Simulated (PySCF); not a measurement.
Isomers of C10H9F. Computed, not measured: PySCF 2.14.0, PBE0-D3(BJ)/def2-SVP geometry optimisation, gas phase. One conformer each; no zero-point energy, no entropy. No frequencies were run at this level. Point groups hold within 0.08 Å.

**Question.** Rank from lowest to highest electronic energy at this level (kcal/mol).
A. `[F:1][C:2]1=[CH:3][c:4]2[cH:5][cH:6][cH:7][cH:8][c:9]2[CH2:10][CH2:11]1` with C2–C3–C4–C5 165°, C8–C9–C10–C11 -148°, C9–C10–C11–C2 -45°, F1–C2–C11–C10 -154°
B. `[F:1][c:2]1[cH:3][cH:4][cH:5][c:6]([C@:7]23[CH2:8][C@H:9]2[CH2:10]3)[cH:11]1` with C5–C6–C7–C8 -9°
C. `[F:1][CH2:2][C:3]1=[CH:4][CH2:5][c:6]2[cH:7][cH:8][cH:9][cH:10][c:11]21` with F1–C2–C3–C4 1°
D. `[F:1][CH2:2][c:3]1[cH:4][cH:5][cH:6][c:7]2[c:8]1[CH2:9][CH:10]=[CH:11]2` with F1–C2–C3–C4 132°

**Answer.** A (0.0), C (7.2), D (8.1), B (44.5).

As drawn, the lowest has a C=C bond outside aromatic rings, which the highest lacks; the highest has a three-membered ring and a quaternary carbon, which the lowest lacks. Neighbours under 2.5 kcal/mol apart (FCC1=CCc2ccccc21 and FCc1cccc2c1CC=C2) can change places with a better method, another conformer or zero-point energy.

```tsv
SMILES	E (Eh)	E rel (kcal/mol)	dipole (D)	point group	A, B, C (MHz)
FC1=Cc2ccccc2CC1	-485.44021	0.0	1.21	C1	2649, 788.1, 618.8
FCC1=CCc2ccccc21	-485.42881	7.2	1.27	Cs	2424, 779.9, 594.4
FCc1cccc2c1CC=C2	-485.42738	8.1	1.13	C1	1543, 1169, 685.8
Fc1cccc([C@]23C[C@H]2C3)c1	-485.36929	44.5	1.55	C1	2412, 735.8, 583.8
```

Time and hardware: 4 timed runs behind this (PBE0-D3(BJ)/def2-SVP geometry optimisation; inputs of 20 atoms) needed 79 s to 16 min of wall time each, on 1 to 2 threads of Arm Neoverse V2 or Intel Xeon Platinum 8488C (where recorded). Some hosts were shared with other jobs, which can slow a run.
